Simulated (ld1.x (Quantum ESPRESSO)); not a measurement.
# Sm: RRKJ pseudisation with PBE, scalar-relativistic reference atom.

* Element: samarium (Sm)
* Generator: ld1.x (Quantum ESPRESSO) 7.5
* Type: norm-conserving RRKJ (Kleinman–Bylander form)
* Functional: PBE
* Relativity: scalar-relativistic
* Frozen core: [Xe]
* Valence charge: 8
* Reference configuration: 4f6 5d0 6s1 6p0 (charge +1)
* Partial waves: 6s (bound): rc 3.45 bohr; 6p (bound, empty): rc 3.95 bohr; 5d (bound, empty): rc 3.75 bohr; 4f (bound): rc 1.35 bohr
* Local potential: all-electron potential smoothed inside 2.95 bohr (lloc = -2)
* Core correction: none

All-electron outer shells of the reference configuration (PBE, scalar-relativistic, ld1.x):

```csv
shell,level (eV),outermost node (bohr),outermost maximum (bohr)
5s,-49.43,0.69,1.27
5p,-29.37,0.74,1.43
4f,-8.56,–,0.61
6s,-8.42,1.69,3.44
5d,-7.20,0.84,2.09
6p,-5.31,2.02,4.36
```

Is a potential produced?

No. ld1.x (Quantum ESPRESSO) 7.5 stopped with "compute_chi: n is too large": the Bessel-function wave could not be built (negative determinant in compute_phi), and the routine for χ then failed on it.

The calculation behind this lasted 0.14 s of wall time on one thread (processor not recorded).
